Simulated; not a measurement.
Coulomb parameter of the 6d shell of the bohrium ion Bh3+ in the model configuration [Rn] 5f14 6d2.5 7p1.5, as a second difference U = [E(n + 0.25) + E(n - 0.25) - 2 E(n)] / (0.25)^2 with all orbitals relaxed. "Bare": the charge of the atom changes with n. "Screened": the 7p shell takes up the change at fixed total charge, which measures U(6d,6d) + U(7p,7p) - 2 U(6d,7p). Method: scalar-relativistic Kohn-Sham, SCAN, spin-unpolarised, spherical densities, finite nucleus; meta-GGA in the generalised Kohn-Sham scheme; Fermi nuclear charge, rms radius 5.97 fm (estimated from 0.836 A^(1/3) + 0.57 fm); computed with a radial shooting solver on a logarithmic mesh with Libxc functionals.

case                      configuration  E - E(n) (eV)
start             [Rn] 5f14 6d2.5 7p1.5          0.000
bare +0.25       [Rn] 5f14 6d2.75 7p1.5         -8.561
bare -0.25       [Rn] 5f14 6d2.25 7p1.5          9.258
screened +0.25  [Rn] 5f14 6d2.75 7p1.25         -3.156
screened -0.25  [Rn] 5f14 6d2.25 7p1.75          3.229

U(bare) = 11.152 eV, U(screened by 7p) = 1.168 eV, against the Slater integral F0(6d,6d) = 13.480 eV with frozen orbitals.

Run times: 5 timed runs behind this took 0.16 to 0.17 s of wall time each (median 0.17 s), on one thread (processor not recorded).
